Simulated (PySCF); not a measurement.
PySCF input for In(F)2(Cl)(SH2) (ClF₂H₂InS), SMILES S.[Cl][In]([F])[F] (of its parts, which are bonded in the computed structure), neutral, multiplicity 1, TDA-PBE/def2-SVPD. Geometry: PBE0-D3(BJ)/def2-SVP. The structure was generated by enumeration; whether it is a known compound was not checked. The def2 effective core potentials stand for the cores of In; spin–orbit coupling is left out.

```python
import numpy as np
from pyscf import gto, scf, dft, tdscf

mol = gto.M(
    atom='''
    In    0.29652697   -0.19990552   -0.00000000
    F     1.14200590    0.50004592    1.62832514
    F     1.14200587    0.50004590   -1.62832516
    Cl   -0.90514594   -2.18433172    0.00000001
    S    -1.19083144    2.06960020    0.00000000
    H    -0.32257187    2.40729019   -0.98671907
    H    -0.32257185    2.40729020    0.98671906
    ''',
    basis='def2-SVPD',
    ecp={'In': 'def2-svp'},
    charge=0,
    spin=0,
    symmetry=True,
    max_memory=1600,
    verbose=4,
)
mf = dft.RKS(mol, xc='pbe').density_fit(auxbasis='def2-universal-jkfit')
mf.grids.level = 3
mf.conv_tol = 1e-9
mf.max_cycle = 100
mf.kernel()
mf.grids = dft.Grids(mol).set(level=1).build(with_non0tab=True)  # coarser grid for the response kernel
td = tdscf.TDA(mf)
td.singlet = True
td.nstates = 10
td.conv_tol = 1e-4
td.positive_eig_threshold = 1e-6
td.kernel(x0=td.get_init_guess(mf, 15))
td.analyze()
tt = tdscf.TDA(mf)
tt.singlet = False
tt.nstates = 4
tt.conv_tol = 1e-4
tt.positive_eig_threshold = 1e-6
tt.kernel(x0=tt.get_init_guess(mf, 9))
tt.analyze(verbose=3)
```

Program output:

```
PySCF version 2.14.0

[INPUT] verbose = 4
[INPUT] num. atoms = 7
[INPUT] num. electrons = 74
[INPUT] charge = 0
[INPUT] spin (= nelec alpha-beta = 2S) = 0
[INPUT] symmetry True subgroup None
[INPUT] Mole.unit = angstrom
[INPUT] Symbol           X                Y                Z      unit          X                Y                Z       unit  Magmom
[INPUT]  1 In     0.296526970000  -0.199905520000   0.000000000000 AA    0.560354761847  -0.377766683589   0.000000000000 Bohr   0.0
[INPUT]  2 F      1.142005900000   0.500045920000   1.628325140000 AA    2.158078383637   0.944949838506   3.077088556344 Bohr   0.0
[INPUT]  3 F      1.142005870000   0.500045900000  -1.628325160000 AA    2.158078326946   0.944949800712  -3.077088594139 Bohr   0.0
[INPUT]  4 Cl    -0.905145940000  -2.184331720000   0.000000010000 AA   -1.710477929362  -4.127788716000   0.000000018897 Bohr   0.0
[INPUT]  5 S     -1.190831440000   2.069600200000   0.000000000000 AA   -2.250345282121   3.910977565345   0.000000000000 Bohr   0.0
[INPUT]  6 H     -0.322571870000   2.407290190000  -0.986719070000 AA   -0.609572489789   4.549119161452  -1.864628804186 Bohr   0.0
[INPUT]  7 H     -0.322571850000   2.407290200000   0.986719060000 AA   -0.609572451994   4.549119180349   1.864628785288 Bohr   0.0

nuclear repulsion = 416.691197088286
point group symmetry = Cs
symmetry origin: [-5.18748340e-09  4.63168164e-09 -3.70534499e-10]
symmetry axis x: [ 1.00000000e+00 -2.82348435e-10  6.90771304e-09]
symmetry axis y: [-2.82348445e-10 -1.00000000e+00  1.54594045e-09]
symmetry axis z: [ 6.90771304e-09 -1.54594049e-09 -1.00000000e+00]
num. orbitals of irrep A' = 91
num. orbitals of irrep A" = 57
number of shells = 60
number of NR pGTOs = 243
number of NR cGTOs = 148
basis = def2-SVPD
ecp = {'In': 'def2-svp'}


[settings echo left out]
init E= -1227.32012986295
HOMO (A') = -0.623927916337048  LUMO (A') = -0.578933238887381  gap/eV = 1.22437
cycle= 1 E= -1246.59063495329  delta_E= -19.3  |g|= 2.69  |ddm|= 14.9
HOMO (A') = 0.0478999254140698  LUMO (A") = 0.0549524475689687  gap/eV = 0.19191
cycle= 2 E= -1165.94531703756  delta_E= 80.6  |g|= 12.5  |ddm|= 76.1
HOMO (A') = -0.33582363421941  LUMO (A') = -0.144505718309398  gap/eV = 5.20603
cycle= 3 E= -1248.31578019913  delta_E= -82.4  |g|=    1  |ddm|= 76.8
HOMO (A") = -0.221450263553745  LUMO (A') = -0.101039885470756  gap/eV = 3.27653
cycle= 4 E= -1248.14337580197  delta_E= 0.172  |g|= 1.49  |ddm|= 2.61
HOMO (A") = -0.265683426769542  LUMO (A') = -0.109083263447876  gap/eV = 4.26131
cycle= 5 E= -1248.5742688885  delta_E= -0.431  |g|= 0.236  |ddm|= 1.43
HOMO (A') = -0.297271572290127  LUMO (A') = -0.124354953380981  gap/eV = 4.70530
cycle= 6 E= -1248.58361071077  delta_E= -0.00934  |g|= 0.118  |ddm|= 0.445
HOMO (A") = -0.287453224919926  LUMO (A') = -0.125664203633502  gap/eV = 4.40250
cycle= 7 E= -1248.58704924301  delta_E= -0.00344  |g|= 0.0347  |ddm|= 0.188
HOMO (A") = -0.29223945419475  LUMO (A') = -0.126321107450556  gap/eV = 4.51487
cycle= 8 E= -1248.58741329411  delta_E= -0.000364  |g|= 0.00804  |ddm|= 0.0642
HOMO (A") = -0.291822567541242  LUMO (A') = -0.125791387771576  gap/eV = 4.51794
cycle= 9 E= -1248.58743690709  delta_E= -2.36e-05  |g|= 0.00167  |ddm|= 0.0145
HOMO (A") = -0.291683736175372  LUMO (A') = -0.125664401894794  gap/eV = 4.51762
cycle= 10 E= -1248.58743783898  delta_E= -9.32e-07  |g|= 0.000223  |ddm|= 0.00258
HOMO (A") = -0.291688220043017  LUMO (A') = -0.125670728047419  gap/eV = 4.51757
cycle= 11 E= -1248.58743785467  delta_E= -1.57e-08  |g|= 7.24e-05  |ddm|= 0.000382
HOMO (A") = -0.291687980935894  LUMO (A') = -0.125670556760477  gap/eV = 4.51756
cycle= 12 E= -1248.58743785618  delta_E= -1.5e-09  |g|= 1.62e-05  |ddm|= 9.25e-05
HOMO (A") = -0.291688916980313  LUMO (A') = -0.125670644750695  gap/eV = 4.51759
cycle= 13 E= -1248.58743785625  delta_E= -6.73e-11  |g|= 6.14e-06  |ddm|= 2.32e-05
HOMO (A") = -0.291688273742171  LUMO (A') = -0.125670782689459  gap/eV = 4.51757
Extra cycle  E= -1248.58743785623  delta_E= 2e-11  |g|= 1.15e-05  |ddm|= 1.84e-05
converged SCF energy = -1248.58743785623
tot grids = 36264
Overwritten attributes  positive_eig_threshold  of <class 'pyscf.tdscf.rks.TDA'>


******** <class 'pyscf.tdscf.rks.TDA'> for <class 'pyscf.df.df_jk.DFSymAdaptedRKS'> ********
nstates = 10 singlet
deg_eia_thresh = 1.000e-03
wfnsym = None
conv_tol = 0.0001
eigh lindep = 1e-12
eigh level_shift = 0
eigh max_cycle = 100


Excitation energies (eV)
[4.71927187 4.77130003 5.21041434 5.31282884 5.35834764 5.41965441
 6.0993162  6.15919152 6.28155365 6.48617749]

** Singlet excitation energies and oscillator strengths **
Excited State   1:   A"      4.71927 eV    262.72 nm  f=0.0138
      37 -> 38        0.70109
Excited State   2:   A'      4.77130 eV    259.85 nm  f=0.0218
      35 -> 38       -0.18467
      36 -> 38       -0.67987
Excited State   3:   A'      5.21041 eV    237.95 nm  f=0.1225
      35 -> 38       -0.66236
      36 -> 38        0.17263
Excited State   4:   A"      5.31283 eV    233.37 nm  f=0.0129
      32 -> 38        0.13721
      33 -> 38       -0.68376
Excited State   5:   A"      5.35835 eV    231.39 nm  f=0.0005
      32 -> 38       -0.69287
      33 -> 38       -0.13138
Excited State   6:   A'      5.41965 eV    228.77 nm  f=0.0414
      30 -> 38        0.16727
      31 -> 38       -0.10190
      34 -> 38        0.67256
Excited State   7:   A'      6.09932 eV    203.28 nm  f=0.0004
      37 -> 39       -0.70412
Excited State   8:   A"      6.15919 eV    201.30 nm  f=0.0002
      36 -> 39        0.70378
Excited State   9:   A'      6.28155 eV    197.38 nm  f=0.0120
      30 -> 38        0.19367
      31 -> 38        0.63768
      35 -> 41        0.12459
Excited State  10:   A"      6.48618 eV    191.15 nm  f=0.0023
      37 -> 40       -0.70355

** Transition electric dipole moments (AU) **
state          X           Y           Z        Dip. S.      Osc.
  1         0.0000      0.0000      0.3458      0.1196      0.0138
  2        -0.3047      0.3062     -0.0000      0.1866      0.0218
  3         0.4194     -0.8853      0.0000      0.9596      0.1225
  4         0.0000      0.0000      0.3149      0.0992      0.0129
  5         0.0000      0.0000      0.0615      0.0038      0.0005
  6        -0.4228     -0.3642      0.0000      0.3115      0.0414
  7         0.0438     -0.0317     -0.0000      0.0029      0.0004
  8         0.0000      0.0000     -0.0316      0.0010      0.0002
  9        -0.1070      0.2578     -0.0000      0.0779      0.0120
 10        -0.0000     -0.0000     -0.1198      0.0143      0.0023

WARN: ECP detected. Skipping calculation of transition velocity and magnetic dipole moments, which have not yet been implemented.



******** <class 'pyscf.tdscf.rks.TDA'> for <class 'pyscf.df.df_jk.DFSymAdaptedRKS'> ********
nstates = 4 triplet
deg_eia_thresh = 1.000e-03
wfnsym = None
conv_tol = 0.0001
eigh lindep = 1e-12
eigh level_shift = 0
eigh max_cycle = 100


Excitation energies (eV)
[4.34268483 4.39320023 4.68787554 4.93765981]

** Triplet excitation energies and oscillator strengths **
Excited State   1:   A"      4.34268 eV    285.50 nm  f=0.0000
Excited State   2:   A'      4.39320 eV    282.22 nm  f=0.0000
Excited State   3:   A'      4.68788 eV    264.48 nm  f=0.0000
Excited State   4:   A'      4.93766 eV    251.10 nm  f=0.0000
```

The run converged.

Cost: about 50 core-seconds (a rough figure).
